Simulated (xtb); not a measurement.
xtb input (GFN2-xTB):

```bash
xtb mol.xyz --gfn 2 --ohess tight --chrg 0 --uhf 1
```
mol.xyz:
```
14

C     -1.61002505    -0.78302212    -0.24459475
C     -0.47795705     0.06127054     0.36069533
C     -0.43921706     1.45305980    -0.32442795
C      0.90757898    -0.64132699     0.20484497
O      1.92005794     0.01832603     0.82032789
H     -1.66079296    -1.75515284     0.26230803
H     -1.45314753    -0.95789344    -1.29956169
H     -0.64734174     0.23075532     1.39448314
H     -0.22195172     1.35284134    -1.40218468
H      0.35944371     2.05331204     0.08609337
H     -1.37643423     1.95970527    -0.19655314
H      0.82190363    -1.68895191     0.61474611
H      1.17201311    -0.76855684    -0.89424820
H      2.70435551    -0.44568807     0.70727696
```

Output:

```
-----------------------------------------------------------
     |                   =====================                   |
     |                           x T B                           |
     |                   =====================                   |
     |                         S. Grimme                         |
     |          Mulliken Center for Theoretical Chemistry        |
     |                    University of Bonn                     |
      -----------------------------------------------------------

   xtb is free software: you can redistribute it and/or modify it under
   the terms of the GNU Lesser General Public License as published by
   the Free Software Foundation, either version 3 of the License, or
   (at your option) any later version.

   xtb is distributed in the hope that it will be useful,
   but WITHOUT ANY WARRANTY; without even the implied warranty of
   MERCHANTABILITY or FITNESS FOR A PARTICULAR PURPOSE.  See the
   GNU Lesser General Public License for more details.

   Cite this work as:
   * C. Bannwarth, E. Caldeweyher, S. Ehlert, A. Hansen, P. Pracht,
     J. Seibert, S. Spicher, S. Grimme, WIREs Comput. Mol. Sci., 2020, 11,
     e01493. DOI: 10.1002/wcms.1493

   for GFN2-xTB:
   * C. Bannwarth, S. Ehlert and S. Grimme., J. Chem. Theory Comput., 2019,
     15, 1652-1671. DOI: 10.1021/acs.jctc.8b01176
   for GFN1-xTB:
   * S. Grimme, C. Bannwarth, P. Shushkov, J. Chem. Theory Comput., 2017,
     13, 1989-2009. DOI: 10.1021/acs.jctc.7b00118
   for GFN0-xTB:
   * P. Pracht, E. Caldeweyher, S. Ehlert, S. Grimme, ChemRxiv, 2019, preprint.
     DOI: 10.26434/chemrxiv.8326202.v1
   for GFN-FF:
   * S. Spicher and S. Grimme, Angew. Chem. Int. Ed., 2020, 59, 15665-15673.
     DOI: 10.1002/anie.202004239

   for ALPB and GBSA implicit solvation:
   * S. Ehlert, M. Stahn, S. Spicher, S. Grimme, J. Chem. Theory Comput.,
     2021, 17, 4250-4261. DOI: 10.1021/acs.jctc.1c00471

   for ddCOSMO and CPCM-X implicit solvation:
   * M. Stahn, S. Ehlert, S. Grimme, J. Phys. Chem. A,
     2023, XX, XXXX-XXXX. DOI: 10.1021/acs.jpca.3c04382

   for DFT-D4:
   * E. Caldeweyher, C. Bannwarth and S. Grimme, J. Chem. Phys., 2017,
     147, 034112. DOI: 10.1063/1.4993215
   * E. Caldeweyher, S. Ehlert, A. Hansen, H. Neugebauer, S. Spicher,
     C. Bannwarth and S. Grimme, J. Chem. Phys., 2019, 150, 154122.
     DOI: 10.1063/1.5090222
   * E. Caldeweyher, J.-M. Mewes, S. Ehlert and S. Grimme, Phys. Chem. Chem. Phys.
     2020, 22, 8499-8512. DOI: 10.1039/D0CP00502A

   for sTDA-xTB:
   * S. Grimme and C. Bannwarth, J. Chem. Phys., 2016, 145, 054103.
     DOI: 10.1063/1.4959605

   in the mass-spec context:
   * V. Asgeirsson, C. Bauer and S. Grimme, Chem. Sci., 2017, 8, 4879.
[...]
   1 H    6 C           8     1.0885164     1.1040247     1.0711005
   6 C    6 C           2     1.4992097     1.5264898     1.4719297
   1 H    8 O           1     0.9620444     0.9620444     0.9620444
   6 C    8 O           1     1.4107354     1.4107354     1.4107354

           -------------------------------------------------
          |               Frequency Printout                |
           -------------------------------------------------
 projected vibrational frequencies (cm⁻¹)
eigval :       -0.00    -0.00    -0.00     0.00     0.00     0.00
eigval :       56.47   104.56   216.65   246.58   272.43   352.50
eigval :      405.87   432.65   502.82   865.67   899.54   924.65
eigval :      980.25  1069.50  1090.23  1146.09  1170.40  1203.78
eigval :     1225.17  1255.51  1310.00  1359.94  1395.32  1407.29
eigval :     1482.23  1497.65  1499.17  2804.75  2862.75  2892.86
eigval :     3030.37  3041.33  3054.14  3133.91  3181.83  3568.57
 reduced masses (amu)
   1: 10.39   2:  9.45   3: 11.32   4: 11.82   5: 10.00   6: 12.09   7:  1.24   8:  9.80
   9:  2.30  10:  7.27  11:  3.77  12:  8.06  13:  5.67  14:  7.25  15:  9.57  16:  8.51
  17:  4.21  18:  3.38  19:  5.48  20:  8.54  21:  9.95  22:  5.04  23:  3.99  24:  5.93
Molecule has no symmetry elements
It seems to be the C1 point group
  25:  3.20  26:  3.97  27:  5.94  28:  4.13  29:  3.33  30:  3.05  31:  1.79  32:  1.58
  33:  1.60  34:  1.71  35:  1.99  36:  1.43  37:  1.78  38:  1.71  39:  1.66  40:  1.47
  41:  2.11  42:  1.88
 IR intensities (km·mol⁻¹)
   1:  0.37   2:  0.59   3:  0.18   4:  0.04   5:  0.31   6:  0.51   7:  3.35   8:  4.93
   9:  1.18  10: 37.32  11:127.76  12:  1.26  13: 13.07  14: 25.03  15: 12.49  16:  2.42
  17:  0.89  18:  2.83  19: 15.10  20: 33.24  21: 59.95  22: 12.15  23:  2.08  24: 21.59
  25: 24.70  26: 39.34  27:  2.00  28: 13.59  29:  1.10  30:  3.73  31:  2.51  32:  2.55
  33:  3.06  34: 17.46  35: 85.31  36: 62.54  37: 37.39  38: 32.96  39: 16.84  40: 27.12
  41: 33.68  42:  7.91
 Raman intensities (Ä⁴*amu⁻¹)
   1:  0.00   2:  0.00   3:  0.00   4:  0.00   5:  0.00   6:  0.00   7:  0.00   8:  0.00
   9:  0.00  10:  0.00  11:  0.00  12:  0.00  13:  0.00  14:  0.00  15:  0.00  16:  0.00
  17:  0.00  18:  0.00  19:  0.00  20:  0.00  21:  0.00  22:  0.00  23:  0.00  24:  0.00
  25:  0.00  26:  0.00  27:  0.00  28:  0.00  29:  0.00  30:  0.00  31:  0.00  32:  0.00
  33:  0.00  34:  0.00  35:  0.00  36:  0.00  37:  0.00  38:  0.00  39:  0.00  40:  0.00
  41:  0.00  42:  0.00
 output can be read by thermo (or use thermo option).
 writing <g98.out> molden fake output.
 recommended (thermochemical) frequency scaling factor: 1.0
           -------------------------------------------------
          |             Thermodynamic Functions             |
           -------------------------------------------------

c1  symmetry found (for desy threshold:  0.10E+00) used in thermo

          ...................................................
          :                      SETUP                      :
          :.................................................:
          :  # frequencies                          36      :
          :  # imaginary freq.                       0      :
          :  linear?                             false      :
          :  only rotor calc.                    false      :
          :  symmetry                               c1      :
          :  rotational number                       1      :
          :  scaling factor                  1.0000000      :
          :  rotor cutoff                   50.0000000 cm⁻¹ :
          :  imag. cutoff                  -20.0000000 cm⁻¹ :
          :.................................................:

    mode    ω/cm⁻¹     T·S(HO)/kcal·mol⁻¹    T·S(FR)/kcal·mol⁻¹   T·S(vib)
   ------------------------------------------------------------------------
       1     56.47    -1.36461 ( 61.93%)    -1.01982 ( 38.07%)    -1.23336
       2    104.56    -1.00399 ( 95.03%)    -0.83762 (  4.97%)    -0.99572
       3    216.65    -0.59239 ( 99.72%)    -0.62200 (  0.28%)    -0.59248
       4    246.58    -0.52322 ( 99.83%)    -0.58369 (  0.17%)    -0.52333
       5    272.43    -0.47129 ( 99.89%)    -0.55417 (  0.11%)    -0.47138
   ------------------------------------------------------------------------

   temp. (K)  partition function   enthalpy   heat capacity  entropy
                                   cal/mol     cal/K/mol   cal/K/mol   J/K/mol
 298.15  VIB   62.1                 2877.432     18.723     17.390
         ROT  0.970E+05              888.752      2.981     25.799
         INT  0.603E+07             3766.185     21.704     43.190
         TR   0.605E+27             1481.254      4.968     38.767
         TOT                        5247.4385    26.6725    81.9566   342.9064

       T/K    H(0)-H(T)+PV         H(T)/Eh          T*S/Eh         G(T)/Eh
   ------------------------------------------------------------------------
    298.15    0.836233E-02    0.126698E+00    0.389402E-01    0.877580E-01
   ------------------------------------------------------------------------

         :::::::::::::::::::::::::::::::::::::::::::::::::::::
         ::                  THERMODYNAMIC                  ::
         :::::::::::::::::::::::::::::::::::::::::::::::::::::
         :: total free energy         -17.033595967131 Eh   ::
         ::.................................................::
Note: The following floating-point exceptions are signalling: IEEE_UNDERFLOW_FLAG IEEE_DENORMAL
normal termination of xtb
         :: total energy              -17.121353968443 Eh   ::
         :: zero point energy           0.118335905031 Eh   ::
         :: G(RRHO) w/o ZPVE           -0.030577903719 Eh   ::
         :: G(RRHO) contrib.            0.087758001312 Eh   ::
         :::::::::::::::::::::::::::::::::::::::::::::::::::::

optimized geometry written to: xtbopt.xyz

           -------------------------------------------------
          | TOTAL ENERGY              -17.121353968443 Eh   |
          | TOTAL ENTHALPY            -16.994655737918 Eh   |
          | TOTAL FREE ENERGY         -17.033595967131 Eh   |
          | GRADIENT NORM               0.000315670015 Eh/α |
          | HOMO-LUMO GAP               9.727693309745 eV   |
           -------------------------------------------------

------------------------------------------------------------------------
------------------------------------------------------------------------
 total:
 SCF:
 ANC optimizer:
 analytical hessian:
```
